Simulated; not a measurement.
An input meant for HgMe2 (C₂H₆Hg) (charge 0, singlet; with a point charge).

```yaml
crystal:
  periodic: [false, false, false]
  atoms:
    - {symbol: Hg, position_ang: [0.000046, 0.000085, 0.000001]}
    - {symbol: C, position_ang: [-0.003465, -0.014833, 2.095404]}
    - {symbol: H, position_ang: [-0.437685, 0.908521, 2.484087]}
    - {symbol: H, position_ang: [1.014700, -0.105213, 2.479297]}
    - {symbol: H, position_ang: [-0.589415, -0.856101, 2.471073]}
    - {symbol: C, position_ang: [0.003497, 0.014888, -2.095404]}
    - {symbol: H, position_ang: [-1.018485, 0.017722, -2.479776]}
    - {symbol: H, position_ang: [0.515265, -0.868103, -2.483502]}
    - {symbol: H, position_ang: [0.515542, 0.903036, -2.471180]}
basis:
  gaussian: {orbitals: def2-mTZVPP, point_charges: [{charge: 1.00, position_ang: [3.749, 0.610, 0.271]}]}
hamiltonian: {xc: {name: wB97X-D}}
scf: {omitted_lower_state_checks: [starts]}
output: {forces: true}
```

```sh
$ dft run in.yaml --threads 2 --pin off --events-out ev --progress --plain --max-ram 4352MiB
```

**Question.** Predict how the program answers.

**Answer.** The program refused the input. The method's name isn't one that the program takes here.
```
Error: YAML parse error: error: line 15 column 19: hamiltonian.xc: no functional is named "wB97X-D"; the names, which are not case-sensitive, are SVWN5, SPW92, PBE, PBE0, PBEsol, revPBE, revPBE0, RPBE, rPW86-PBE, HSE06, wPBEh, LC-wPBE, HISS, HF, BLYP, B3LYP, B3LYP5, BHLYP, CAM-B3LYP, r2SCAN, r2SCANh, r2SCAN0, r2SCAN50, B97, wB97, wB97X, wB97X-V, B97M-V, wB97M-V, B2PLYP, B2GP-PLYP, PBE0-DH, PBE-QIDH
13 | basis:
14 |   gaussian: {orbitals: def2-mTZVPP, point_charges: [{charge: 1.00, position_ang: [3…
15 | hamiltonian: {xc: {name: wB97X-D}}
16 | scf: {omitted_lower_state_checks: [starts]}
17 | output: {forces: true}
```

The run behind this (9 atoms in its input) lasted 0.05 s of wall time on 2 threads of Intel Xeon Platinum 8375C. The host was shared, and the program was a development build.
